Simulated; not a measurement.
All-electron atom: Co+ in [Ne] 3s2 3p5 3d9 (not the ground configuration). Calculated with a radial shooting solver on a logarithmic mesh with Libxc functionals: scalar-relativistic Kohn-Sham, LDA (Slater exchange, Perdew-Wang correlation), spin-polarised, spherical densities, point nucleus; open shells are filled with parallel spins first.

Normalised radial functions P(r) = r R(r), r in bohr:

r,3p up,3d down
0.004779,0.0052,0.0000
0.005475,0.0067,0.0000
0.006273,0.0086,0.0000
0.00713,0.0110,0.0001
0.008168,0.0141,0.0001
0.009358,0.0181,0.0001
0.01072,0.0232,0.0002
0.01228,0.0296,0.0003
0.01407,0.0377,0.0005
0.01599,0.0473,0.0006
0.01832,0.0599,0.0010
0.02099,0.0756,0.0014
0.02405,0.0949,0.0020
0.02756,0.1184,0.0030
0.03157,0.1468,0.0043
0.03617,0.1806,0.0062
0.04111,0.2177,0.0087
0.0471,0.2630,0.0125
0.05396,0.3140,0.0177
0.06182,0.3699,0.0249
0.07083,0.4289,0.0348
0.08115,0.4882,0.0482
0.09223,0.5406,0.0649
0.1057,0.5874,0.0881
0.1211,0.6182,0.1182
0.1387,0.6252,0.1563
0.1589,0.5999,0.2037
0.182,0.5346,0.2611
0.2069,0.4313,0.3246
0.237,0.2751,0.4015
0.2716,0.0739,0.4864
0.3111,-0.1628,0.5761
0.3565,-0.4187,0.6661
0.4084,-0.6716,0.7506
0.4642,-0.8841,0.8192
0.5318,-1.0594,0.8747
0.6093,-1.1636,0.9073
0.698,-1.1873,0.9141
0.7997,-1.1332,0.8953
0.9162,-1.0151,0.8535
1.05,-0.8546,0.7934
1.193,-0.6865,0.7247
1.367,-0.5108,0.6437
1.566,-0.3549,0.5588
1.794,-0.2290,0.4737
2.055,-0.1362,0.3911
2.355,-0.0739,0.3134
2.676,-0.0379,0.2464
3.066,-0.0166,0.1832
3.513,-0.0064,0.1297
4.025,-0.0021,0.0865
4.611,-0.0006,0.0540
5.283,-0.0001,0.0311
6.004,0.0000,0.0170
6.879,0.0000,0.0081
7.881,0.0000,0.0034
9.029,0.0000,0.0013

3p up: eigenvalue -71.228 eV, 1 radial node at r = 0.284 bohr, <r> = 0.820 bohr, 90 % of the charge inside 1.27 bohr. 3d down: eigenvalue -12.365 eV, 0 radial nodes, <r> = 1.14 bohr, 90 % of the charge inside 2.06 bohr.

Time and hardware: the calculation behind this took 0.19 s on one thread (processor not recorded).
